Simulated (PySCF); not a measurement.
Ionisation energy of Pa(77+) by level of theory

Pa(77+) [Ne] 3s2 3p2 [3p1/2^2, M_J = 0] → Pa(78+) [Ne] 3s2 3p1 [3p1/2^1, M_J = 1/2], as a difference of total energies. Computed with PySCF 2.14 in an uncontracted even-tempered set (17 s from 31 bohr⁻², ratio 2.4; 15 p from 40 bohr⁻², ratio 2.4; 4 d from 130 bohr⁻², ratio 2.6; 4 f from 200 bohr⁻², ratio 2.6), with the two-component X2C-1e Hamiltonian. Correlated levels: 1s2 frozen; the 50 highest virtual spinors dropped. "Screened" scales the spin-orbit matrix elements by Boettger's factors to mimic the two-electron term; Breit and QED terms are absent.

```json
{"method": "GHF (spin-free)", "ionisation energy (eV)": "10403.5"}
{"method": "GMP2 (spin-free)", "ionisation energy (eV)": "10404.5"}
{"method": "GHF (screened spin-orbit)", "ionisation energy (eV)": "11111.9"}
{"method": "GMP2 (screened spin-orbit)", "ionisation energy (eV)": "11113.7"}
```

Breit and QED terms and the two-electron picture change are absent.

The spin-free rows relax to the high-spin LS determinant and lack the spin-orbit shift.

The labels give the starting determinants; with spin-orbit coupling the two ends relaxed to ⟨J²⟩ = 0.00, ⟨L²⟩ = 1.38, ⟨S²⟩ = 1.38 and ⟨J²⟩ = 0.75, ⟨L²⟩ = 2.07, ⟨S²⟩ = 0.82.

For comparison: 11100 ± 120 eV (theoretical estimate listed by NIST; NIST Atomic Spectra Database, ionization energies).
